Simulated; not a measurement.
Program: an electronic-structure code. Geometries: PBE0-D4/def2-TZVP. ΔE: electronic, gas phase. CBS: MP2 limit from def2 TZ/QZ plus the TZ coupled-cluster correction, frozen cores. This one scheme is used for every species. DFT in def2-TZVPP. For Ge outer-core shells are correlated without core-valence functions, which leaves a few kJ/mol of doubt a bond. Scalar relativity is left out up to krypton. One conformer a species, not always the lowest.

Reaction (substitution at a C–B bond): `NB(F)[CH2][GeH3]` + `BO` → `BO[CH2][GeH3]` + `NBF`

```tsv
species	ωB97M-V energy (Eh)
`NB(F)[CH2][GeH3]`	-2298.77212
`BO`	-101.90653
`BO[CH2][GeH3]`	-2219.26487
`NBF`	-181.36976
```

Q: Work out ΔE.

A: ΔE = (-2219.26487) + (-181.36976) − (-2298.77212) − (-101.90653) = 0.04402 Eh = +1.20 eV. CCSD(T)/CBS gives +1.22 eV.

Largest T1 diagnostic among the species: 0.014.

From PBE to PBE0 (25 % exact exchange), in def2-TZVPP and without D4, ΔE moves by +0.07 eV. In def2-TZVPP, CCSD(T) changes the Hartree–Fock value by +0.08 eV (the triples alone add −0.00 eV) and MP2 changes it by +0.15 eV.

Wall times of runs on species here (5 to 12 atoms): B97M-V/def2-TZVPP single point (2 runs), 1.1 to 2.5 s each on 2 threads; CCSD(T)/def2-TZVPP single point (4 runs), 2.5 s to 7 min each on 2 to 4 threads. The processor was Arm Neoverse V1 (where recorded). Some hosts were shared, and the program was a development build.
